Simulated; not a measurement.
`BCB(B)F` + propene → `BB(F)/C=C/C` + `BC`  (formal exchange of groups at a B–C bond)

Program: an electronic-structure code. Geometries: PBE0-D4/def2-TZVP. ΔE: electronic, gas phase. CCSD(T)/CBS is the MP2 limit (def2-TZVPP, def2-QZVPP) plus CCSD(T) − MP2 in def2-TZVPP, frozen cores. This one scheme is used for every species. Functionals use def2-TZVPP. B3LYP here is the variant with VWN-RPA as its local correlation; programs differ in this. Each species was taken in one conformer, which may not be the lowest.

```json
{"level": "PBE-D4", "ΔE (kJ/mol)": "-4.4", "difference from CCSD(T)/CBS": "-0.4"}
{"level": "r2SCAN-D4", "ΔE (kJ/mol)": "-6.0", "difference from CCSD(T)/CBS": "-2.0"}
{"level": "PBE0-D4", "ΔE (kJ/mol)": "-5.5", "difference from CCSD(T)/CBS": "-1.5"}
{"level": "B3LYP-D4", "ΔE (kJ/mol)": "-7.8", "difference from CCSD(T)/CBS": "-3.8"}
{"level": "ωB97X-V", "ΔE (kJ/mol)": "-5.8", "difference from CCSD(T)/CBS": "-1.8"}
{"level": "ωB97M-V", "ΔE (kJ/mol)": "-4.8", "difference from CCSD(T)/CBS": "-0.8"}
{"level": "B2PLYP", "ΔE (kJ/mol)": "-7.6", "difference from CCSD(T)/CBS": "-3.6"}
{"level": "PBE", "ΔE (kJ/mol)": "-4.8", "difference from CCSD(T)/CBS": "-0.8"}
{"level": "r2SCAN", "ΔE (kJ/mol)": "-5.9", "difference from CCSD(T)/CBS": "-1.9"}
{"level": "PBE0", "ΔE (kJ/mol)": "-5.8", "difference from CCSD(T)/CBS": "-1.8"}
{"level": "B3LYP", "ΔE (kJ/mol)": "-8.4", "difference from CCSD(T)/CBS": "-4.4"}
{"level": "HF/def2-TZVPP", "ΔE (kJ/mol)": "-12.0", "difference from CCSD(T)/CBS": "-8.0"}
{"level": "MP2/def2-TZVPP", "ΔE (kJ/mol)": "-5.1", "difference from CCSD(T)/CBS": "-1.1"}
{"level": "SCS-MP2/def2-TZVPP", "ΔE (kJ/mol)": "-6.1", "difference from CCSD(T)/CBS": "-2.1"}
{"level": "CCSD/def2-TZVPP", "ΔE (kJ/mol)": "-4.6", "difference from CCSD(T)/CBS": "-0.6"}
{"level": "CCSD(T)/def2-TZVPP", "ΔE (kJ/mol)": "-4.3", "difference from CCSD(T)/CBS": "-0.3"}
{"level": "HF/def2-QZVPP", "ΔE (kJ/mol)": "-11.6", "difference from CCSD(T)/CBS": "-7.6"}
{"level": "MP2/def2-QZVPP", "ΔE (kJ/mol)": "-4.8", "difference from CCSD(T)/CBS": "-0.8"}
{"level": "SCS-MP2/def2-QZVPP", "ΔE (kJ/mol)": "-5.8", "difference from CCSD(T)/CBS": "-1.8"}
{"level": "HF/CBS(def2)", "ΔE (kJ/mol)": "-11.6", "difference from CCSD(T)/CBS": "-7.6"}
{"level": "MP2/CBS(def2)", "ΔE (kJ/mol)": "-4.8", "difference from CCSD(T)/CBS": "-0.8"}
{"level": "CCSD/CBS(def2)", "ΔE (kJ/mol)": "-4.3", "difference from CCSD(T)/CBS": "-0.3"}
{"level": "CCSD(T)/CBS", "ΔE (kJ/mol)": "-4.0", "difference from CCSD(T)/CBS": "0"}
```

Largest T1 diagnostic among the species: 0.013.

In def2-TZVPP, CCSD(T) changes the Hartree–Fock value by +7.7 kJ/mol (the triples alone add +0.3 kJ/mol) and MP2 changes it by +6.9 kJ/mol.

CCSD(T)/CBS has its own doubt, a few kJ/mol and more with outer-core shells, so smaller differences from it don't rank the levels.

Wall-clock times of runs on species here (7 to 13 atoms): PBE-D4/def2-TZVPP single point (4 runs), 1.1 to 3.8 s each on 2 to 4 threads; B97M-V/def2-TZVPP single point (3 runs), 3.1 to 14 s each on 2 threads; B3LYP-D4/def2-TZVPP single point (4 runs), 1.4 to 6.5 s each on 2 to 4 threads; wB97M-V/def2-TZVPP single point (4 runs), 3.3 to 16 s each on 2 to 4 threads; PBE0-D4/def2-TZVP vibrational analysis (3 runs), 38 s to 3.6 min each on 2 threads; CCSD(T)/def2-TZVPP single point (4 runs), 7 s to 9.5 min each on 2 to 4 threads. The processor was Arm Neoverse V1 (where recorded). Some hosts were shared, so the times are rough. The program was a development build.
